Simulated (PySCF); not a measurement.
How methods differ on the interval between two levels of At²⁺

At²⁺ [Xe] 4f14 5d10 6s2 6p3 [4S3/2, M_J = 3/2] → At²⁺ [Xe] 4f14 5d10 6s1 6p3 7s1 [6S5/2, M_J = 5/2], as a difference of total energies. All numbers are calculated (PySCF 2.14, the two-component X2C-1e Hamiltonian, in x2c-SVPall-2c with one added diffuse shell each of s, p type (8s12p7d2f, 93 functions)). Correlated levels: [Kr] 4d10 4f14 frozen; the 22 highest virtual spinors dropped. "Screened" scales the spin-orbit matrix elements by Boettger's factors to mimic the two-electron term; Breit and QED terms are absent.

```csv
method,interval between two levels (cm⁻¹)
GHF (spin-free),185060
GMP2 (spin-free),196750
GHF (screened spin-orbit),190210
GMP2 (screened spin-orbit),200320
```

The labels give the starting determinants; with spin-orbit coupling the two ends relaxed to ⟨J²⟩ = 3.77, ⟨L²⟩ = 1.48, ⟨S²⟩ = 2.58 and ⟨J²⟩ = 8.76, ⟨L²⟩ = 0.63, ⟨S²⟩ = 8.05.

The promoted electron is Rydberg-like, and one or two diffuse shells describe it only roughly, which tends to raise the upper state.
